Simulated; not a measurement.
Computed with an electronic-structure code on PBE0-D4/def2-TZVP structures; ΔE is electronic, products minus reactants. CCSD(T)/CBS adds triple-zeta CCSD(T) − MP2 to the extrapolated MP2 energy (def2 sets, frozen cores). This one scheme is used for every species. Functionals use def2-TZVPP. B3LYP here is the variant with VWN-RPA as its local correlation; programs differ in this. One conformer a species, not always the lowest.

Consider the ligand exchange at the Si–C bond: `OC(F)(F)[SiH3]` + `OB(F)F` → `FB(F)O[SiH3]` + `OC(F)F`.

```csv
level,ΔE (kJ/mol)
PBE,-102.5
r2SCAN,-115.2
B3LYP,-119.8
HF/def2-TZVPP,-146.7
HF/def2-QZVPP,-148.3
MP2/def2-QZVPP,-125.2
HF/CBS(def2),-148.6
MP2/CBS(def2),-123.6
```

Question: What does CCSD(T)/CBS give? (An estimate is asked.)

Answer: the program gave: -119.5 kJ/mol. The listed levels differ from it by 17.0, 4.3, -0.3, -27.2, -28.8, -5.7, -29.1, -4.1 kJ/mol.

Largest T1 diagnostic among the species: 0.013.

From PBE to PBE0 (25 % exact exchange), in def2-TZVPP and without D4, ΔE moves by −10.2 kJ/mol. In def2-TZVPP, CCSD(T) changes the Hartree–Fock value by +24.7 kJ/mol (the triples alone add +3.8 kJ/mol) and MP2 changes it by +20.6 kJ/mol.

CCSD(T)/CBS has its own doubt, a few kJ/mol and more with outer-core shells, so smaller differences from it don't rank the levels.

Wall times of runs on species here (5 to 9 atoms): PBE0-D4/def2-TZVPP single point (4 runs), 0.75 to 2.5 s each on 2 to 4 threads; CCSD(T)/def2-QZVPP single point, 68 s on 4 threads. They ran on Arm Neoverse V1 or Intel Xeon Platinum 8259CL (where recorded). Some hosts were shared, so the times are rough. The program was a development build.
